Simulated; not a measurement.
Family: 14-atom H-ended GeSn nanodots. Isolated molecules, 0 K electronic values unless said otherwise. Each species was relaxed from one start; no search for lower structures was made at this level. In the def2 sets, heavy atoms carry core potentials. All members: neutral, multiplicity 1. Level: PBE0-D3(BJ)/def2-SVP // PBE-D3(BJ)/def2-SVP.  The sites of the replaced atoms aren't shown; other arrangements give other values. The removal energy is E(N − 1 electrons) − E(N electrons) at the parent's geometry; ε(HOMO) is measured against the vacuum level.

| species | −ε(HOMO) (eV) | vertical ionisation energy (Delta-SCF) (eV) |
|---|---|---|
| Ge6Sn8H20 nanodot, form with Sn on one chosen set of sites | 6.82 | withheld |
| Ge11Sn3H20 nanodot, form with Sn on one chosen set of sites | 6.94 | 8.02 |
| Ge10Sn4H20 nanodot, form with Sn on one chosen set of sites | 6.95 | 8.02 |
| Ge12Sn2H20 nanodot, form with Sn on one chosen set of sites | 6.98 | 8.07 |
| Ge13Sn1H20 nanodot, form with Sn on one chosen set of sites | 7.00 | 8.11 |
| Ge14H20 nanodot | 7.04 | 8.16 |

Problem. Fit vertical ionisation energy (Delta-SCF) = a + b·x to the 5 complete rows by least squares, with x = −ε(HOMO) in eV. Give a, b and the rms residual, and predict the withheld value.

Solution. Means of the 5 rows: x̄ = 6.982, ȳ = 8.076 eV. Σ(x − x̄)² = 0.00648 and Σ(x − x̄)(y − ȳ) = 0.00964, so b = 1.488 and a = ȳ − b·x̄ = -2.313 eV. The rms residual is 0.006 eV. At x = 6.82 the line gives 7.84 eV, outside the range of the fitted rows. The run for Ge6Sn8H20 nanodot, form with Sn on one chosen set of sites gave 7.87 eV, so the line is off by 0.03 eV, more than twice the rms residual.

Codes: unnamed code.
